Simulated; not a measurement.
Polarisability of neutral radon, [Rn], at imaginary frequency. All-electron calculation, non-relativistic Kohn-Sham, LDA (Slater exchange, Perdew-Wang correlation), spin-polarised, spherical densities, point nucleus; relativity is left out, which matters for an element this heavy. Program: a radial shooting solver on a logarithmic mesh with Libxc functionals. Response by self-consistent Sternheimer equations with the Hartree and adiabatic LDA kernel.

w (hartree)  alpha1(iw) (bohr^3)  alpha2(iw) (bohr^5)
0.00266                    35.86                338.9
0.0143                     35.81                338.6
0.0360                     35.58                336.8
0.0697                     34.84                331.0
0.118                      33.12                317.5
0.186                      29.93                291.5
0.280                      25.11                250.3
0.413                      19.22                196.6
0.605                      13.34                138.7
0.892                      8.442                86.85
1.35                       4.932                47.74
2.12                       2.671                22.73
3.59                       1.276                9.065
6.94                      0.4682                2.746
17.5                      0.1085               0.4758

Static values: alpha1 = 35.86 bohr^3 (5.314 angstrom^3; uncoupled 61.01), alpha2 = 338.9 bohr^5, alpha3 = 6278 bohr^7. C6 = 447.5, C8 = 21890, triple-dipole C9 = 11420 atomic units. One-pole (London) frequency 4 C6 / (3 alpha1^2) = 0.464 hartree, against 0.293 for minus the highest occupied eigenvalue. The dipole shielding factor is 1.000, as the force sum rule N/Z = 1.000 demands. Recommended static value: 35 bohr^3 (Schwerdtfeger and Nagle, 2023 table).

Time and hardware: the run behind this needed 2.3 s of wall time on one thread (processor not recorded).
